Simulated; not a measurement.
Reactions of `C[SiH](O)[O][GeH2][OH]`.

Isolated molecules relaxed with PBE0-D4/def2-TZVP; ΔE leaves out vibrations. CCSD(T)/CBS adds triple-zeta CCSD(T) − MP2 to the extrapolated MP2 energy (def2 sets, frozen cores). This one scheme is used for every species. DFT in def2-TZVPP. def2 core potentials past Kr. For Ge, I, Sb, Se outer-core shells are correlated without core-valence functions, which leaves a few kJ/mol of doubt a bond. Scalar relativity is left out up to krypton. One conformer a species, not always the lowest.

| reaction | CCSD(T)/CBS(def2) (kJ/mol) |
| --- | --- |
| `C[SiH](O)[O][GeH2][OH]` + `C[SeH]` → `C[Se][GeH2][OH]` + `C[SiH](O)O` | -6 |
| `C[SiH](O)[O][GeH2][OH]` + NH₃ → `[NH2][GeH2][OH]` + `C[SiH](O)O` | ? |
| `C[SiH](O)[O][GeH2][OH]` + `OC[SiH2][SbH2]` → `[OH][GeH2][O][SiH](O)O` + `CC[SiH2][SbH2]` | -176 |
| `C[SiH](O)[O][GeH2][OH]` + `C[SiH2][SiH2]O` → `C[SiH2][GeH2][OH]` + `C[SiH](O)O[SiH2]O` | ? |
| `C[SiH](O)[O][GeH2][OH]` + `O[SiH](Cl)[GeH3]` → `CO[SiH](Cl)[GeH3]` + `O[SiH2][O][GeH2][OH]` | 119 |
| `C[SiH](O)[O][GeH2][OH]` + `N=CCF` → `CC(=N)CF` + `O[SiH2][O][GeH2][OH]` | 32 |
| `C[SiH](O)[O][GeH2][OH]` + `CI` → `C[SiH](O)I` + `C[O][GeH2][OH]` | 97 |

(1) Fill in the missing values. (Best estimate.)

Largest T1 diagnostic: 0.013, for `OC[SiH2][SbH2]`.

## Answers

(1) The calculation gave: `C[SiH](O)[O][GeH2][OH]` + NH₃ → `[NH2][GeH2][OH]` + `C[SiH](O)O`: +54.0 kJ/mol; `C[SiH](O)[O][GeH2][OH]` + `C[SiH2][SiH2]O` → `C[SiH2][GeH2][OH]` + `C[SiH](O)O[SiH2]O`: -89.8 kJ/mol.

Wall times of runs on species here (4 to 14 atoms): PBE0-D4/def2-TZVPP single point (20 runs), 0.46 to 13 s each on 2 to 4 threads, plus one NVIDIA H100 GPU for 3 of the runs; PBE0-D4/def2-TZVP vibrational analysis (10 runs), 7.5 s to 5.6 min each on 2 to 4 threads. They ran on various AMD EPYC, Arm Neoverse and Intel Xeon processors (where recorded). Some hosts and some GPUs were shared, and the program was a development build.
